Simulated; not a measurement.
The gradient vanishes at this geometry of C2H8AlN.

```xyz
12

C      1.2273    -0.9564     0.1386
Al    -0.3447     0.0456     0.7779
C     -1.9530     0.1920    -0.3537
N      1.3665     0.5423    -0.1899
H      1.2154    -1.5432    -0.7858
H      2.0489    -1.2874     0.7814
H     -0.2687     0.6260     2.2691
H     -2.3649     1.2134    -0.3519
H     -1.7592    -0.0894    -1.4007
H     -2.7530    -0.4717     0.0126
H      2.1463     0.9903     0.2901
H      1.4391     0.7386    -1.1877
```
Charge 0, spin multiplicity 1.

Problem. Is this stationary point a minimum or a saddle point for PBE/def2-TZVP, restricted as run? Give the evidence from the Hessian.

Solution. Minimum. Vibrational wavenumbers (cm⁻¹): 88, 122, 154, 311, 384, 484 (the lowest ones). Another start of this set ends 0.96 eV lower at this level (C[CH2][AlH][NH2]; Cs).
